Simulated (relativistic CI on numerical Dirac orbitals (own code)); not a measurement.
**Line list: Forbidden lines, Lr⁴⁵⁺**

These numbers are calculated, not measured: Dirac-Coulomb-Breit CI, KLI orbitals optimised for each configuration, model QED, unscaled Slater integrals (own radial code, finite nucleus).

Configuration list (outside the closed core [Ar] 3d10): 4s²4p⁶4d¹⁰4f¹², 4s²4p⁶4d⁹4f¹³, 4s²4p⁶4d¹⁰4f¹¹5s, 4s²4p⁶4d⁸4f¹⁴, 4s²4p⁶4d¹⁰4f¹⁰5s², 4s²4p⁶4d¹⁰4f¹¹5p, 4s²4p⁵4d¹⁰4f¹³, 4s²4p⁶4d¹⁰4f¹⁰5s5p, 4s²4p⁶4d¹⁰4f¹¹5d, 4s²4p⁶4d⁹4f¹²5s, 4s²4p⁶4d¹⁰4f¹⁰5p², 4s²4p⁶4d¹⁰4f¹⁰5s5d, 4s²4p⁶4d⁹4f¹¹5s², 4s²4p⁴4d¹⁰4f¹⁴, 4s4p⁶4d¹⁰4f¹³, 4s²4p⁶4d⁸4f¹³5s, 4s²4p⁶4d¹⁰4f¹¹5f, 4s²4p⁶4d⁹4f¹²5p, 4s²4p⁵4d⁹4f¹⁴, 4s²4p⁶4d¹⁰4f¹¹6s, 4s²4p⁶4d¹⁰4f¹¹5g, 4s²4p⁶4d¹⁰4f¹¹6p, 4s²4p⁶4d⁸4f¹³5d, 4s²4p⁵4d¹⁰4f¹²5s, 4s²4p⁶4d¹⁰4f¹¹6d, 4p⁶4d¹⁰4f¹⁴, 4s4p⁶4d⁹4f¹⁴, 4s²4p⁶4d¹⁰4f¹¹7s, 4s²4p⁴4d¹⁰4f¹³5s, 4s4p⁶4d¹⁰4f¹²5s, 4s4p⁵4d¹⁰4f¹⁴, 4s4p⁵4d¹⁰4f¹³5s, 4p⁶4d¹⁰4f¹³5s, 4s4p⁶4d¹⁰4f¹²6s, 4p⁶4d¹⁰4f¹³5p. Levels of other configurations are missing.

```tsv
λ vac (Å)	Lower	Upper	Type	A (s⁻¹)	gf	Branching (%)
17.707	4s²4p⁶4d¹⁰4f¹² ¹I6 [9]	4s²4p⁶4d¹⁰4f¹⁰5s² ¹L8 [386]	E2	7.91e+04	6.32e-08	2.7
17.717	4s²4p⁶4d¹⁰4f¹² ¹D2 [3]	4s²4p⁶4d¹⁰4f¹⁰5s² ³F4 [363]	E2	1.01e+05	4.26e-08	3.0
369.22	4s²4p⁶4d¹⁰4f¹² ³H6 [1]	4s²4p⁶4d¹⁰4f¹² ¹I6 [9]	M1	3.73e+04	9.92e-06	97.3
404.87	4s²4p⁶4d¹⁰4f¹¹5s ⁵I°8 [14]	4s²4p⁶4d¹⁰4f¹¹5s ³K°8 [35]	M1	8.81e+04	3.68e-05	n/a
410.00	4s²4p⁶4d¹⁰4f¹¹5s ³K°8 [35]	4s²4p⁶4d¹⁰4f¹¹5s ¹L°8 [75]	M1	7.89e+04	3.38e-05	n/a
444.89	4s²4p⁶4d¹⁰4f¹² ³F3 [7]	4s²4p⁶4d¹⁰4f¹² ¹D2 [12]	M1	1.61e+05	2.39e-05	68.6
447.53	4s²4p⁶4d¹⁰4f¹¹5s ⁵I°6 [59]	4s²4p⁶4d¹⁰4f¹¹5s ³H°5 [89]	M1	2.39e+05	7.89e-05	3.4
485.12	4s²4p⁶4d¹⁰4f¹¹5s ⁵I°7 [26]	4s²4p⁶4d¹⁰4f¹¹5s ⁵I°6 [59]	M1	2.84e+05	1.30e-04	23.5
494.09	4s²4p⁶4d¹⁰4f¹¹5s ³H°6 [18]	4s²4p⁶4d¹⁰4f¹¹5s ⁵G°5 [38]	M1	1.11e+05	4.48e-05	3.3
503.03	4s²4p⁶4d¹⁰4f¹² ³H5 [5]	4s²4p⁶4d¹⁰4f¹² ³H4 [11]	M1	1.76e+05	6.01e-05	79.7
506.11	4s²4p⁶4d¹⁰4f¹¹5s ⁵I°6 [27]	4s²4p⁶4d¹⁰4f¹¹5s ⁵I°5 [58]	M1	2.68e+05	1.13e-04	3.1
516.44	4s²4p⁶4d¹⁰4f¹¹5s ⁵F°5 [28]	4s²4p⁶4d¹⁰4f¹¹5s ³I°5 [63]	M1	1.04e+05	4.57e-05	4.0
521.38	4s²4p⁶4d¹⁰4f¹² ³F4 [2]	4s²4p⁶4d¹⁰4f¹² ³F3 [7]	M1	1.09e+05	3.12e-05	89.7
535.77	4s²4p⁶4d¹⁰4f¹² ³F4 [2]	4s²4p⁶4d¹⁰4f¹² ¹G4 [6]	M1	6.52e+04	2.53e-05	99.9
538.57	4s²4p⁶4d¹⁰4f¹² ¹D2 [3]	4s²4p⁶4d¹⁰4f¹² ³P2 [8]	M1	8.73e+04	1.90e-05	97.8
542.01	4s²4p⁶4d¹⁰4f¹¹5s ⁵I°8 [14]	4s²4p⁶4d¹⁰4f¹¹5s ⁵I°7 [26]	M1	1.78e+05	1.18e-04	23.2
547.51	4s²4p⁶4d¹⁰4f¹² ³H6 [1]	4s²4p⁶4d¹⁰4f¹² ³H5 [5]	M1	1.50e+05	7.43e-05	96.9
555.13	4s²4p⁶4d¹⁰4f¹² ¹G4 [6]	4s²4p⁶4d¹⁰4f¹² ³H4 [11]	M1	4.08e+04	1.70e-05	18.4
556.86	4s²4p⁶4d¹⁰4f¹¹5s ³G°5 [16]	4s²4p⁶4d¹⁰4f¹¹5s ⁵F°5 [28]	M1	8.16e+04	4.17e-05	2.6
581.85	4s²4p⁶4d¹⁰4f¹¹5s ³I°7 [15]	4s²4p⁶4d¹⁰4f¹¹5s ⁵I°6 [27]	M1	1.68e+05	1.11e-04	14.9
```

Terms are leading LS components. Brackets give the number of a level in order of energy, since labels repeat. The list gives strong lines, with weight on those to low levels, among the lowest 400 of 9972 levels, so that lines to higher ones, which can be the strongest, are missing. Levels whose partners in the same complex of configurations lie outside the list can be far off, and so can their lines. Rates are taken at the computed energies, electric ones in the length gauge.

At this charge energies of transitions that change n are usually good to better than 1 %, and those within a shell (Δn = 0) to a few per cent.

From the table, what is the radiative lifetime of 4s²4p⁶4d¹⁰4f¹² ³H4?

The listed rates from this level add up to about 2.17e+05 s⁻¹, 98 % of its decay; with all channels τ = 4.52e-06 s.

LS names give the leading component of a level, which can be under half, so a name can repeat, a term be missing and a line seem to break the LS rules.

Run time: the calculation behind this took 10 s on one thread (processor not recorded).
